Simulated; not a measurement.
The indium ion In4+, 45 electrons, occupied as [Kr] 4d8.5 5s0.5 (fractional occupations, a model configuration).

Calculated with a radial shooting solver on a logarithmic mesh with Libxc functionals: Dirac Kohn-Sham, PBEsol, spin-unpolarised, spherical densities, point nucleus; open shells fill j = l - 1/2 first.

Energy parts (hartree):
part                        energy
total                  -5876.16252
kinetic                 6174.53080
electron-nucleus      -14177.96004
Hartree                 2282.82170
exchange-correlation    -155.55497

Orbitals (lengths in bohr, moments of r in powers of bohr; <r^-3> diverges for s and p1/2):
[
 {"orbital": "1s1/2", "occ.": "2", "eigenvalue (hartree)": "-1020.713", "<r^4>": "3.722e-06", "<r^-3>": "-", "<1/r>": "51.84", "<r>": "0.02972", "small-component weight": "3.23e-02"},
 {"orbital": "2s1/2", "occ.": "2", "eigenvalue (hartree)": "-154.4585", "<r^4>": "0.0006509", "<r^-3>": "-", "<1/r>": "12.00", "<r>": "0.1282", "small-component weight": "6.81e-03"},
 {"orbital": "2p1/2", "occ.": "2", "eigenvalue (hartree)": "-144.1926", "<r^4>": "0.0004209", "<r^-3>": "-", "<1/r>": "11.98", "<r>": "0.1085", "small-component weight": "6.84e-03"},
 {"orbital": "2p3/2", "occ.": "4", "eigenvalue (hartree)": "-136.4493", "<r^4>": "0.0004914", "<r^-3>": "4017", "<1/r>": "11.19", "<r>": "0.1138", "small-component weight": "6.54e-03"},
 {"orbital": "3s1/2", "occ.": "2", "eigenvalue (hartree)": "-30.86991", "<r^4>": "0.02957", "<r^-3>": "-", "<1/r>": "4.226", "<r>": "0.3485", "small-component weight": "1.95e-03"},
 {"orbital": "3p1/2", "occ.": "2", "eigenvalue (hartree)": "-26.72771", "<r^4>": "0.02886", "<r^-3>": "-", "<1/r>": "4.134", "<r>": "0.3395", "small-component weight": "1.90e-03"},
 {"orbital": "3p3/2", "occ.": "4", "eigenvalue (hartree)": "-25.32833", "<r^4>": "0.03261", "<r^-3>": "739.3", "<1/r>": "3.941", "<r>": "0.3506", "small-component weight": "1.82e-03"},
 {"orbital": "3d3/2", "occ.": "4", "eigenvalue (hartree)": "-17.99783", "<r^4>": "0.02834", "<r^-3>": "115.4", "<1/r>": "3.785", "<r>": "0.3222", "small-component weight": "1.70e-03"},
 {"orbital": "3d5/2", "occ.": "6", "eigenvalue (hartree)": "-17.71090", "<r^4>": "0.02945", "<r^-3>": "108.0", "<1/r>": "3.735", "<r>": "0.3258", "small-component weight": "1.68e-03"},
 {"orbital": "4s1/2", "occ.": "2", "eigenvalue (hartree)": "-6.27211", "<r^4>": "0.9525", "<r^-3>": "-", "<1/r>": "1.657", "<r>": "0.8417", "small-component weight": "5.25e-04"},
 {"orbital": "4p1/2", "occ.": "2", "eigenvalue (hartree)": "-4.90653", "<r^4>": "1.254", "<r^-3>": "-", "<1/r>": "1.543", "<r>": "0.8898", "small-component weight": "4.68e-04"},
 {"orbital": "4p3/2", "occ.": "4", "eigenvalue (hartree)": "-4.65461", "<r^4>": "1.421", "<r^-3>": "133.2", "<1/r>": "1.482", "<r>": "0.9181", "small-component weight": "4.44e-04"},
 {"orbital": "4d3/2", "occ.": "4", "eigenvalue (hartree)": "-2.50691", "<r^4>": "3.329", "<r^-3>": "14.73", "<1/r>": "1.216", "<r>": "1.090", "small-component weight": "3.15e-04"},
 {"orbital": "4d5/2", "occ.": "4.5", "eigenvalue (hartree)": "-2.47110", "<r^4>": "3.471", "<r^-3>": "13.68", "<1/r>": "1.201", "<r>": "1.102", "small-component weight": "3.09e-04"},
 {"orbital": "5s1/2", "occ.": "0.5", "eigenvalue (hartree)": "-1.70214", "<r^4>": "31.96", "<r^-3>": "-", "<1/r>": "0.6373", "<r>": "2.055", "small-component weight": "1.09e-04"},
 {"orbital": "5p1/2", "occ.": "0", "eigenvalue (hartree)": "-1.36402", "<r^4>": "51.85", "<r^-3>": "-", "<1/r>": "0.5624", "<r>": "2.311", "small-component weight": "8.85e-05"},
 {"orbital": "5p3/2", "occ.": "0", "eigenvalue (hartree)": "-1.32680", "<r^4>": "57.15", "<r^-3>": "19.86", "<1/r>": "0.5465", "<r>": "2.370", "small-component weight": "8.51e-05"}
]

The highest occupied level is 5s1/2 at -46.318 eV. Summed over all electrons, <r^2> = 24.08 bohr^2, which gives a Langevin (diamagnetic) susceptibility term of -19.1 x 10^-6 cm^3/mol.

Run on one thread of a shared host, so times are rough (Intel(R) Xeon(R) Platinum 8375C CPU @ 2.90GHz): 0.13 s of CPU time, 0.14 s wall, 14 iterations on 2516 mesh points.
